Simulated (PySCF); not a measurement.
Unrelated species, one level of theory. Method: TDDFT PBE0/def2-SVPD, vertical, gas phase, core orbitals frozen in the response (PySCF). Geometries: GFN2-xTB; one conformer of each isolated species. Triplets are in the Tamm–Dancoff approximation. 'Strongest' means the level of largest summed f among the lowest 6 singlets; it needn't be the same kind of state in each.

Task: Rank by computed lowest singlet excitation energy, lowest first.
A. `[Si]1(C)(C)CC=CC1`
B. `CC(C)(F)C=C=S`
C. `C(/C=C/O[SiH3])F`
D. `[SiH2]1OC[C@H](C1)F`
E. `C1C(=CCC1)C#N`
F. `CNC(C)=S`

Result: B (2.37 eV), F (3.51 eV), E (5.89 eV), C (6.11 eV), A (6.49 eV), D (6.78 eV).

```json
{"SMILES": "CC(C)(F)C=C=S", "S1 (eV)": "2.37", "first f ≥ 0.01 (nm)": "190", "strongest (eV)": "6.54", "f (strongest)": "0.63", "α (au)": "84.2", "HOMO (eV)": "-6.58", "S1 mainly": "H→L (100%)"}
{"SMILES": "CNC(C)=S", "S1 (eV)": "3.51", "first f ≥ 0.01 (nm)": "237", "strongest (eV)": "5.24", "f (strongest)": "0.13", "α (au)": "70.2", "HOMO (eV)": "-5.98", "S1 mainly": "H→L (100%)"}
{"SMILES": "N#CC1=CCCC1", "S1 (eV)": "5.89", "first f ≥ 0.01 (nm)": "210", "strongest (eV)": "5.89", "f (strongest)": "0.30", "α (au)": "72.4", "HOMO (eV)": "-7.57", "S1 mainly": "H→L (93%)"}
{"SMILES": "FC/C=C/O[SiH3]", "S1 (eV)": "6.11", "first f ≥ 0.01 (nm)": "182", "strongest (eV)": "6.80", "f (strongest)": "0.39", "α (au)": "68.7", "HOMO (eV)": "-7.27", "S1 mainly": "H→L (76%)"}
{"SMILES": "C[Si]1(C)CC=CC1", "S1 (eV)": "6.49", "first f ≥ 0.01 (nm)": "178", "strongest (eV)": "7.18", "f (strongest)": "0.18", "α (au)": "93.4", "HOMO (eV)": "-6.87", "S1 mainly": "H→L (82%)"}
{"SMILES": "F[C@@H]1CO[SiH2]C1", "S1 (eV)": "6.78", "first f ≥ 0.01 (nm)": "168", "strongest (eV)": "7.37", "f (strongest)": "0.03", "α (au)": "61.9", "HOMO (eV)": "-8.17", "S1 mainly": "H→L (98%)"}
```

H and L stand for HOMO and LUMO.

Without π bonds the low states may be Rydberg-like; a valence basis with one diffuse set may place them up to an eV too high.

Cost: 6 timed runs behind this (TDDFT PBE0/def2-SVPD; inputs of 12 to 19 atoms) needed 20 to 40 s of wall time each (median 26 s), on one thread of various Arm Neoverse and Intel Xeon processors. The hosts were shared with other jobs, which can slow a run.
